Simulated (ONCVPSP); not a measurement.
## Building the ONCV potential for vanadium (Wu-Cohen, scalar-relativistic).

The input file (ONCVPSP 4.0.1):

```
# ATOM AND REFERENCE CONFIGURATION
# atsym  z   nc   nv     iexc    psfile
  V 23.00    3    4  -118130      upf
#
#   n    l    f
    1    0    2.00
    2    0    2.00
    2    1    6.00
    3    0    2.00
    3    1    6.00
    3    2    3.00
    4    0    1.50
#
# PSEUDOPOTENTIAL AND OPTIMIZATION
# lmax
    2
#
#   l,   rc,      ep,       ncon, nbas, qcut
    0    0.40    0.00    4    9   25.70
    1    1.55    0.00    5    9    8.90
    2    1.40    0.00    3    8   10.30
#
# LOCAL POTENTIAL
# lloc, lpopt,  rc(5),   dvloc0
    4    5    0.40    1.00
#
# VANDERBILT-KLEINMAN-BYLANDER PROJECTORs
# l, nproj, debl
    0    2    2.30
    1    2    1.20
    2    2    2.10
#
# MODEL CORE CHARGE
# icmod, fcfact, rcfact
    1    0.25    0.00
#
# LOG DERIVATIVE ANALYSIS
# epsh1, epsh2, depsh
   -4.00    5.00    0.02
#
# OUTPUT GRID
# rlmax, drl
    6.00    0.01
#
# TEST CONFIGURATIONS
# ncnf
    4
# nvcnf
#   n    l    f
    4
    3    0    2.00
    3    1    6.00
    3    2    3.00
    4    0    2.00
#
    4
    3    0    2.00
    3    1    6.00
    3    2    3.00
    4    0    1.00
#
    4
    3    0    2.00
    3    1    6.00
    3    2    3.00
    4    0    0.00
#
    5
    3    0    2.00
    3    1    6.00
    3    2    3.00
    4    0    1.00
    4    1    1.00
#
```

Command:

```bash
oncvpsp.x < V.dat > V.out
```

Resulting log (shortened: citation, most of the input echo, consistency checks and plot data are left out):

```
ONCVPSP  (Optimized Norm-Conservinng Vanderbilt PSeudopotential)
scalar-relativistic version 4.0.1

#   n    l    f        energy (Ha)
    1    0    2.00    -1.9721200E+02
    2    0    2.00    -2.2264213E+01
    2    1    6.00    -1.8623375E+01
    3    0    2.00    -2.7081133E+00
    3    1    6.00    -1.7497159E+00
    3    2    3.00    -3.2238986E-01
    4    0    1.50    -2.8425012E-01

Reference configufation results
  iterations    25
  all-electron total energy (Ha)   -9.48518238D+02

Begin loop to  construct optimized pseudo wave functions
and semi-local pseudopoentials for all angular momenta

Calculating optimized projector #   1

 for l=   0

    Fraction of norm inside rc  0.058326
    Optimizing pswf for qcut=  25.70 a_B^-1,  ecut= 330.19 Ha
    Residual kinetic energy error=  7.51D-04 Ha
 ERROR pspot:  first pseudo wave function has node,          program will stop
 ERROR pspot: try changing psp parameters for this l
```

The run stopped because the optimised pseudo-wave of the first projector has a node, so the radial equation cannot be inverted for a potential.

The run took about 0.59 s on one core of a shared server CPU.
